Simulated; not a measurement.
Reactions of CH6BClSSi, SMILES `BS[SiH](C)Cl`.

Gas-phase electronic energies from the program, PBE0-D4/def2-TZVP geometries. CCSD(T)/CBS is the MP2 limit (def2-TZVPP, def2-QZVPP) plus CCSD(T) − MP2 in def2-TZVPP, frozen cores. This one scheme is used for every species, atoms too. DFT in def2-TZVPP. Open shells (•) are unrestricted, without spin–orbit coupling. Spin–orbit coupling would lower the free atoms: a little for B, C, Cl, S, Si. For Ge outer-core shells are correlated without core-valence functions, so the limit isn't a true one: a few kJ/mol of doubt a bond, and 10 to 20 or more in all where bonds break to atoms. Scalar relativity is left out up to krypton. Each species was taken in one conformer, which may not be the lowest. Close contacts that the SMILES don't draw, and that count in the energies: Cl···B 2.14 Å in `S[SiH2]BCCl`.

```tsv
reaction	CCSD/CBS(def2) (kJ/mol)	ωB97M-V (kJ/mol)	MP2/CBS(def2) (kJ/mol)
`BS[SiH](C)Cl` → B• + C• + Cl• + 6 H• + S• + Si•	3803	3885	3910
`BS[SiH](C)Cl` + `B[SiH2]C` → `C[SiH2][SiH](C)Cl` + `BSB`	-33	-32	-34
`BS[SiH](C)Cl` → `[BH2]`• + `C[SiH]([S])Cl`•	470	488	502
`BS[SiH](C)Cl` → `S[SiH2]BCCl`	270	267	278
`BS[SiH](C)Cl` → `CS[SiH2]BCl`	179	183	191
`BS[SiH](C)Cl` + `C=C[N]([GeH3])[SiH2]Cl` → `B[N]([GeH3])C=C` + `C[SiH](Cl)S[SiH2]Cl`	-51	-52	-52
`BS[SiH](C)Cl` + `[OH][Al]([OH])[F]` → `B[O][Al]([OH])[F]` + `C[SiH](S)Cl`	-50	-48	-40
`BS[SiH](C)Cl` + `S[SiH2]Cl` → `C[SiH](Cl)S[SiH2]Cl` + `BS`	-15	-16	-17
`BS[SiH](C)Cl` + `C#CCS` → `C#C[SiH](C)Cl` + `BSCS`	34	36	35
`BS[SiH](C)Cl` + `N=C(O)[SiH3]` → `B[SiH2]C(=N)O` + `C[SiH](S)Cl`	126	132	139
```

Question: Give the CCSD(T)/CBS values in the same order. (Estimate.)

Answer: The calculation gave: 3855, -34, 484, 266, 179, -51, -45, -16, 33, 130 kJ/mol.

Largest T1 diagnostic: 0.015, for `BS`.

Wall-clock times of runs on species here (3 to 14 atoms): PBE0-D4/def2-TZVPP single point (21 runs), 0.55 to 9 s each on 2 to 4 threads, plus one NVIDIA H100 GPU for 4 of the runs; PBE0-D4/def2-TZVP vibrational analysis (14 runs), 1.7 s to 2.6 min each on 2 to 4 threads. They ran on various AMD EPYC, Arm Neoverse and Intel Xeon processors (where recorded). Some hosts and some GPUs were shared, and the program was a development build.
